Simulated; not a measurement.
The gradient vanishes at this geometry of H11Si5 (point group Cs).

```xyz
16

Si    -1.1260    -0.5169     2.1634
Si    -0.0587    -0.0991     0.1352
Si    -0.2095     2.1931    -0.3927
Si    -1.0993    -1.3694    -1.5472
Si     2.2008    -0.7210     0.3253
H     -0.4915     0.1594     3.3427
H     -2.5981    -0.2283     2.1546
H      0.4355     3.0079     0.6844
H      0.4761     2.4905    -1.6921
H     -1.6456     2.5982    -0.5074
H     -0.9554    -2.8315    -1.2621
H     -2.5570    -1.0373    -1.6246
H     -0.4736    -1.0764    -2.8754
H      2.8592     0.0415     1.4327
H      2.3184    -2.1846     0.6150
H      2.9250    -0.4257    -0.9514
```
Charge 0, spin multiplicity 2.

Q: Minimum or saddle, according to PBE/def2-TZVP, unrestricted?

A: Minimum. Vibrational wavenumbers (cm⁻¹): 64, 73, 73, 81, 84, 84 (the lowest ones). At this point <S²> = 0.75.
